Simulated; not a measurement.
Results of a calculation; reference values are marked as such.
Species: No XXXVIII. Configuration: [Kr] 4d10 4f14 5s2 5p3 (the NIST ground configuration).

Level of theory: Dirac Kohn-Sham, BLYP, spin-unpolarised, spherical densities, finite nucleus; open shells fill j = l - 1/2 first; Fermi nuclear charge, rms radius 5.9 fm (estimated from 0.836 A^(1/3) + 0.57 fm) (a radial shooting solver on a logarithmic mesh with Libxc functionals).

Energy parts (hartree):
| part | energy |
|---|---|
| total | -36100.0615 |
| kinetic | 47348.1971 |
| electron-nucleus | -93012.1865 |
| Hartree | 10097.9395 |
| exchange-correlation | -534.0116 |

Orbitals (lengths in bohr, moments of r in powers of bohr; <r^-3> diverges for s and p1/2):
| orbital | occ. | eigenvalue (hartree) | <1/r> | <r^-3> | small-component weight |
|---|---|---|---|---|---|
| 1s1/2 | 2 | -5539.316 | 149.4 | - | 1.63e-01 |
| 2s1/2 | 2 | -1114.388 | 38.80 | - | 3.93e-02 |
| 2p1/2 | 2 | -1081.977 | 38.93 | - | 3.96e-02 |
| 2p3/2 | 4 | -843.4466 | 25.72 | 51810 | 3.18e-02 |
| 3s1/2 | 2 | -322.9927 | 13.94 | - | 1.37e-02 |
| 3p1/2 | 2 | -307.7624 | 13.88 | - | 1.37e-02 |
| 3p3/2 | 4 | -251.1299 | 10.37 | 13520 | 1.14e-02 |
| 3d3/2 | 4 | -227.2587 | 10.27 | 2434 | 1.13e-02 |
| 3d5/2 | 6 | -216.5262 | 9.646 | 1750 | 1.08e-02 |
| 4s1/2 | 2 | -118.0194 | 6.031 | - | 5.27e-03 |
| 4p1/2 | 2 | -110.8415 | 5.935 | - | 5.18e-03 |
| 4p3/2 | 4 | -94.97005 | 4.737 | 3882 | 4.32e-03 |
| 4d3/2 | 4 | -83.67798 | 4.577 | 676.1 | 4.11e-03 |
| 4d5/2 | 6 | -80.84637 | 4.359 | 472.4 | 3.92e-03 |
| 4f5/2 | 6 | -66.06112 | 4.147 | 126.0 | 3.59e-03 |
| 4f7/2 | 8 | -65.24170 | 4.066 | 116.3 | 3.51e-03 |
| 5s1/2 | 2 | -57.00372 | 2.979 | - | 2.19e-03 |
| 5p1/2 | 2 | -53.79043 | 2.900 | - | 2.12e-03 |
| 5p3/2 | 1 | -48.51466 | 2.474 | 1341 | 1.86e-03 |

The highest occupied level is 5p3/2 at -1320.2 eV. For comparison, the ionisation energy in NIST's Atomic Spectra Database is 1350 eV (theoretical). In exact Kohn-Sham theory the highest level is minus the ionisation energy, but local and semilocal functionals leave it too shallow, through self-interaction and a potential that decays too fast; potentials with the right tail come closer. Summed over all electrons, <r^2> = 4.959 bohr^2, which gives a Langevin (diamagnetic) susceptibility term of -3.93 x 10^-6 cm^3/mol. The electron density at the nucleus is 1.45e+07 e/bohr^3.

Beside tabulated values, note that spin-unpolarised runs miss the spin-polarisation part of the exchange energy of open shells.

Run time: the run behind this took 0.13 s (wall time) on one thread (processor not recorded).
